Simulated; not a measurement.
Molecule: sum formula B₂BiO (charge -1, singlet). SMILES: O=B[B-]#[Bi]
Geometry: optimised at B3LYP-D3(BJ)/def2-TZVP.

Quantity: vertical ionisation energy (to the doublet state of charge +0; each state is the SCF solution reached for its spin; the UHF <S^2> is 1.22 for the doublet (pure: 0.75); for the doublet T1 is 0.067; for the singlet the Hartree-Fock reference is unstable and T1 is 0.027), in eV. Correlated levels leave the core frozen unless marked. Open shells are spin-unrestricted. No spin-orbit coupling. Frozen are the shells of the preceding noble gas and the d and f shells that filled before the atom's block. Past Kr the def2 sets carry scalar-relativistic core potentials. Anions need diffuse functions: def2-D sets add few. 

| level | program | vertical ionisation energy (eV) |
|---|---|---|
| SVWN5/def2-TZVPD | unnamed code | 3.26 |
| PBE/def2-TZVPD | unnamed code | (withheld) |
| r2SCAN/def2-TZVPD | unnamed code | 2.95 |
| B3LYP/def2-TZVPD | unnamed code | 2.99 |
| PBE0/def2-TZVPD | unnamed code | 2.94 |
| BHLYP/def2-TZVPD | unnamed code | 2.79 |
| CAM-B3LYP/def2-TZVPD | unnamed code | 2.90 |
| wB97M-V/def2-TZVPD | unnamed code | (withheld) |
| wB97X-V/def2-TZVPD | unnamed code | 2.83 |
| CCSD/def2-SVPD | unnamed code | (withheld) |
| CCSD/def2-TZVPPD | unnamed code | 2.90 |

Q: Complete the blanks.

A: 
- PBE/def2-TZVPD, vertical ionisation energy (eV): 2.97
- wB97M-V/def2-TZVPD, vertical ionisation energy (eV): 2.85
- CCSD/def2-SVPD, vertical ionisation energy (eV): 2.76
